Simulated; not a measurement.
A set of 12 reactions (isomerisation), with CCSD(T)/CBS values in kJ/mol:

```json
{"reaction": "`CBN(C)C` → `CB(C)CN`", "ΔE": "70.9"}
{"reaction": "`[CH3][Al]([NH2])[SH]` → `C[NH][AlH][SH]`", "ΔE": "89.7"}
{"reaction": "`O=COCS` → `CSC(=O)O`", "ΔE": "-67.7"}
{"reaction": "`CC(N)N[SiH3]` → `NCC[SiH2]N`", "ΔE": "-41.2"}
{"reaction": "`OC1=NB1` → `BOC#N`", "ΔE": "-53.9"}
{"reaction": "`C[SiH2]CSS` → `CCSS[SiH3]`", "ΔE": "-26.7"}
{"reaction": "`CC(=N)CF` → `CC(F)C=N`", "ΔE": "6.9"}
{"reaction": "`CCCCC(=O)O` → `CCCC(=O)OC`", "ΔE": "44.5"}
{"reaction": "`FC([SiH3])[SiH2]Cl` → `FC[SiH]([SiH3])Cl`", "ΔE": "-15.1"}
{"reaction": "`C[C@@H]1N[Si@@H]1F` → `C[Si]1(F)CN1`", "ΔE": "-43.1"}
{"reaction": "`C=C(Cl)CC` → `C=CC(C)Cl`", "ΔE": "3.1"}
{"reaction": "`OC1=CB1` → `B1C=CO1`", "ΔE": "-45.9"}
```

Calculated with an electronic-structure code (gas phase, PBE0-D4/def2-TZVP geometries, no zero-point term in ΔE). CCSD(T)/CBS is the MP2 limit (def2-TZVPP, def2-QZVPP) plus CCSD(T) − MP2 in def2-TZVPP, frozen cores. This one scheme is used for every species. Functionals use def2-TZVPP. B3LYP here is the variant with VWN-RPA as its local correlation; programs differ in this. One conformer a species, not always the lowest.

Question: Give the mean, mean absolute and largest difference (level minus CCSD(T)/CBS, kJ/mol) for: PBE-D4, PBE0-D4, B3LYP-D4, ωB97X-V, ωB97M-V, PBE, B3LYP, SCS-MP2/def2-TZVPP, CCSD/def2-TZVPP, CCSD(T)/def2-TZVPP, HF/def2-QZVPP, HF/CBS(def2), MP2/CBS(def2), CCSD/CBS(def2). (An estimate is asked.)

Answer: the program gave:
| level | mean | mean absolute | largest |
| --- | --- | --- | --- |
| PBE-D4 | 1.7 | 6.1 | 23.4 |
| PBE0-D4 | 2.1 | 6.1 | 26.7 |
| B3LYP-D4 | 0.7 | 3.4 | 11.8 |
| ωB97X-V | 1.7 | 3.9 | 14.5 |
| ωB97M-V | 2.2 | 3.8 | 15.8 |
| PBE | 1.4 | 5.9 | 22.9 |
| B3LYP | 0.4 | 3.2 | 12.1 |
| SCS-MP2/def2-TZVPP | -0.3 | 4.1 | -17.7 |
| CCSD/def2-TZVPP | 0.1 | 2.6 | -9.2 |
| CCSD(T)/def2-TZVPP | 0.1 | 2.3 | -7.0 |
| HF/def2-QZVPP | -1.3 | 7.2 | -20.3 |
| HF/CBS(def2) | -1.3 | 7.2 | -20.2 |
| MP2/CBS(def2) | 0.6 | 2.9 | -8.2 |
| CCSD/CBS(def2) | -0.1 | 1.1 | 3.1 |

The largest T1 diagnostic in the set is 0.016, for `BOC#N` (customary mark 0.02).

CCSD(T)/CBS is a level of theory with its own doubt, and the functionals carry their triple-zeta basis error, so these figures describe this set and don't rank the functionals.

Wall-clock times of runs on species here (6 to 17 atoms): PBE-D4/def2-TZVPP single point (24 runs), 1 to 12 s each on 2 to 4 threads, plus one NVIDIA H100 GPU for 2 of the runs; wB97X-V/def2-TZVPP single point (24 runs), 2.8 to 22 s each on 2 to 4 threads, plus one NVIDIA H100 GPU for 2 of the runs; MP2/def2-QZVPP single point (23 runs), 5.5 to 70 s each on 2 to 4 threads, plus one NVIDIA H100 GPU for 3 of the runs; PBE0-D4/def2-TZVP vibrational analysis (15 runs), 34 s to 9.5 min each on 2 to 4 threads, plus one NVIDIA H100 GPU for one of the runs. They ran on various AMD EPYC, Arm Neoverse and Intel Xeon processors (where recorded). Some hosts and some GPUs were shared, and the program was a development build.
